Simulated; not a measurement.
Species: neutral radon. Configuration: [Hg] 6p5 6f1 (not the ground configuration). Calculated with a radial shooting solver on a logarithmic mesh with Libxc functionals: Dirac Kohn-Sham, LDA (Slater exchange, Perdew-Wang correlation), spin-unpolarised, spherical densities, point nucleus; open shells fill j = l - 1/2 first.

Normalised radial functions P(r) = r R(r) (large component), r in bohr:

r            5p3/2    5d5/2    6f5/2
0.0008483   0.0016   0.0000   0.0000
0.001246    0.0033   0.0000   0.0000
0.001814    0.0065   0.0001   0.0000
0.002642    0.0128   0.0002   0.0000
0.003879    0.0252   0.0005   0.0000
0.005649    0.0476   0.0013   0.0000
0.008294    0.0875   0.0037   0.0000
0.01208     0.1503   0.0101   0.0000
0.01759     0.2368   0.0260   0.0000
0.02583     0.3259   0.0638   0.0000
0.03762     0.3447   0.1387   0.0001
0.05479     0.1887   0.2592   0.0004
0.08044    -0.1825   0.3833   0.0010
0.1172     -0.4837   0.3574   0.0024
0.1706     -0.2260   0.0225   0.0044
0.2505      0.5184  -0.4733   0.0060
0.3649      0.5869  -0.4978   0.0048
0.5357     -0.4738   0.2318  -0.0005
0.7802     -1.2510   0.9829  -0.0078
1.136      -0.9074   1.0120  -0.0142
1.668      -0.2773   0.5257  -0.0195
2.43       -0.0353   0.1477  -0.0270
3.539      -0.0014   0.0196  -0.0418
5.195      0.0000   0.0009  -0.0708
7.567      0.0000   0.0000  -0.1196
11.02      0.0000   0.0000  -0.1582
16.18      0.0000   0.0000  -0.0757
23.57       0.0000   0.0000   0.1141
34.6        0.0000   0.0000   0.2256
50.39       0.0000   0.0000   0.0439
73.39       0.0000   0.0000   0.0010

5p3/2: eigenvalue -126.81 eV, 3 radial nodes at r = 0.0679, 0.193, 0.463 bohr, <r> = 0.896 bohr, 90 % of the charge inside 1.28 bohr. 5d5/2: eigenvalue -52.184 eV, 2 radial nodes at r = 0.174, 0.486 bohr, <r> = 1.09 bohr, 90 % of the charge inside 1.62 bohr. 6f5/2: eigenvalue -0.369 eV, 2 radial nodes at r = 0.521, 19.1 bohr, <r> = 29.1 bohr, 90 % of the charge inside 40.4 bohr.

Run time: the run behind this took 0.31 s of wall time on one thread (processor not recorded).
